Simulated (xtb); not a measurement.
xtb input (GFN2-xTB):

```bash
xtb mol.xyz --gfn 2 --ohess tight --chrg 0 --uhf 1
```
mol.xyz:
```
5

F      1.18972112     1.21577207     0.16214010
C      0.38610187     0.18495614     0.03215974
C     -0.87432322     0.27384374    -0.09442383
F     -1.67127064    -0.84941926    -0.15997830
H      0.92954275    -0.78089263     0.05470198
```

Output:

```
           -------------------------------------------------
          |                Calculation Setup                |
           -------------------------------------------------

           -------------------------------------------------
          |                 G F N 2 - x T B                 |
           -------------------------------------------------

        Reference                      10.1021/acs.jctc.8b01176
      * Hamiltonian:
        H0-scaling (s, p, d)           1.850000    2.230000    2.230000
        zeta-weighting                 0.500000
      * Dispersion:
        s8                             2.700000
        a1                             0.520000
        a2                             5.000000
        s9                             5.000000
      * Repulsion:
        kExp                           1.500000    1.000000
        rExp                           1.000000
      * Coulomb:
        alpha                          2.000000
        third order                    shell-resolved
        anisotropic                    true
        a3                             3.000000
        a5                             4.000000
        cn-shift                       1.200000
        cn-exp                         4.000000
        max-rad                        5.000000

          ...................................................
          :                      SETUP                      :
          :.................................................:
          :  # basis functions                  17          :
          :  # atomic orbitals                  17          :
          :  # shells                            9          :
          :  # electrons                        23          :
          :  max. iterations                   250          :
          :  Hamiltonian                  GFN2-xTB          :
          :  restarted?                      false          :
          :  GBSA solvation                  false          :
          :  PC potential                    false          :
          :  electronic temp.          300.0000000     K    :
          :  accuracy                    1.0000000          :
          :  -> integral cutoff          0.2500000E+02      :
          :  -> integral neglect         0.1000000E-07      :
          :  -> SCF convergence          0.1000000E-05 Eh   :
          :  -> wf. convergence          0.1000000E-03 e    :
          :  Broyden damping             0.4000000          :
          :  net charge                          0          :
          :  unpaired electrons                  1          :
          ...................................................

 iter      E             dE          RMSdq      gap      omega  full diag
   1    -14.2104429 -0.142104E+02  0.527E+00    4.62       0.0  T
   2    -14.2138595 -0.341655E-02  0.294E+00    4.46       1.0  T
   3    -14.2127715  0.108797E-02  0.859E-01    4.59       1.0  T
   4    -14.2140772 -0.130566E-02  0.313E-01    4.47       1.0  T
   5    -14.2144080 -0.330767E-03  0.871E-02    4.50       1.0  T
   6    -14.2144110 -0.301690E-05  0.369E-02    4.49       1.2  T
[...]
 q only:       -0.952      -2.758      -0.284      -0.292      -0.299       1.236
  q+dip:       -0.256      -4.728      -1.337      -0.328      -0.523       1.593
   full:       -1.076      -4.300      -0.958      -0.428      -0.487       2.034

           -------------------------------------------------
          |                Geometry Summary                 |
           -------------------------------------------------

      molecular mass/u    :       63.0262189
   center of mass at/Å    :       -0.2516175       0.1934749      -0.0168185
  moments of inertia/u·Å² :        0.5805987E+01   0.1279971E+03   0.1338031E+03
rotational constants/cm⁻¹ :        0.2903491E+01   0.1317032E+00   0.1259884E+00

 * 3 selected distances

     #   Z          #   Z                                           value/Å
     1   9 F        2   6 C                                       1.3353124 (max)
     2   6 C        3   6 C                                       1.3018499
     2   6 C        5   1 H                                       1.0940975 (min)

 * 3 distinct bonds (by element types)

   Z      Z             #   av. dist./Å        max./Å        min./Å
   1 H    6 C           1     1.0940975     1.0940975     1.0940975
   6 C    6 C           1     1.3018499     1.3018499     1.3018499
   6 C    9 F           1     1.3353124     1.3353124     1.3353124

           -------------------------------------------------
          |               Frequency Printout                |
           -------------------------------------------------
 projected vibrational frequencies (cm⁻¹)
eigval :       -0.00     0.00     0.00     0.00     0.00     0.00
eigval :      258.04   301.18   506.91   608.36  1078.99  1171.83
eigval :     1194.38  1792.29  2868.12
 reduced masses (amu)
   1: 17.47   2: 17.52   3: 17.50   4: 16.05   5: 16.82   6:  7.73   7: 13.96   8: 14.31
   9: 16.93  10:  5.84  11: 13.66  12:  3.99  13: 13.38  14: 12.17  15:  1.74
 IR intensities (km·mol⁻¹)
   1:  0.01   2:  1.29   3:  0.59   4:  0.05   5:  0.18   6: 11.58   7:  6.46   8:  9.65
   9:  0.82  10:  5.09  11: 29.49  12: 35.56  13:312.93  14: 19.97  15:  9.40
 Raman intensities (Ä⁴*amu⁻¹)
   1:  0.00   2:  0.00   3:  0.00   4:  0.00   5:  0.00   6:  0.00   7:  0.00   8:  0.00
   9:  0.00  10:  0.00  11:  0.00  12:  0.00  13:  0.00  14:  0.00  15:  0.00
 output can be read by thermo (or use thermo option).
 writing <g98.out> molden fake output.
 recommended (thermochemical) frequency scaling factor: 1.0
           -------------------------------------------------
          |             Thermodynamic Functions             |
           -------------------------------------------------

cs  symmetry found (for desy threshold:  0.10E+00) used in thermo

          ...................................................
          :                      SETUP                      :
Note: The following floating-point exceptions are signalling: IEEE_DENORMAL
normal termination of xtb
          :.................................................:
          :  # frequencies                           9      :
          :  # imaginary freq.                       0      :
          :  linear?                             false      :
          :  only rotor calc.                    false      :
          :  symmetry                               cs      :
          :  rotational number                       1      :
          :  scaling factor                  1.0000000      :
          :  rotor cutoff                   50.0000000 cm⁻¹ :
          :  imag. cutoff                  -20.0000000 cm⁻¹ :
          :.................................................:

    mode    ω/cm⁻¹     T·S(HO)/kcal·mol⁻¹    T·S(FR)/kcal·mol⁻¹   T·S(vib)
   ------------------------------------------------------------------------
       1    258.04    -0.49940 ( 99.86%)    -0.57018 (  0.14%)    -0.49950
   ------------------------------------------------------------------------

   temp. (K)  partition function   enthalpy   heat capacity  entropy
                                   cal/mol     cal/K/mol   cal/K/mol   J/K/mol
 298.15  VIB   2.15                  836.397      6.425      4.323
         ROT  0.241E+05              888.752      2.981     23.031
         INT  0.517E+05             1725.149      9.406     27.354
         TR   0.484E+27             1481.254      4.968     38.325
         TOT                        3206.4028    14.3745    65.6787   274.7999

       T/K    H(0)-H(T)+PV         H(T)/Eh          T*S/Eh         G(T)/Eh
   ------------------------------------------------------------------------
    298.15    0.510973E-02    0.273904E-01    0.312061E-01   -0.381565E-02
   ------------------------------------------------------------------------

         :::::::::::::::::::::::::::::::::::::::::::::::::::::
         ::                  THERMODYNAMIC                  ::
         :::::::::::::::::::::::::::::::::::::::::::::::::::::
         :: total free energy         -14.116423892638 Eh   ::
         ::.................................................::
         :: total energy              -14.112608242794 Eh   ::
         :: zero point energy           0.022280710952 Eh   ::
         :: G(RRHO) w/o ZPVE           -0.026096360796 Eh   ::
         :: G(RRHO) contrib.           -0.003815649844 Eh   ::
         :::::::::::::::::::::::::::::::::::::::::::::::::::::

optimized geometry written to: xtbopt.xyz

           -------------------------------------------------
          | TOTAL ENERGY              -14.112608242794 Eh   |
          | TOTAL ENTHALPY            -14.085217803665 Eh   |
          | TOTAL FREE ENERGY         -14.116423892638 Eh   |
          | GRADIENT NORM               0.000168768465 Eh/α |
          | HOMO-LUMO GAP               4.082749413341 eV   |
           -------------------------------------------------

------------------------------------------------------------------------
------------------------------------------------------------------------
 total:
 SCF:
 ANC optimizer:
 analytical hessian:
```
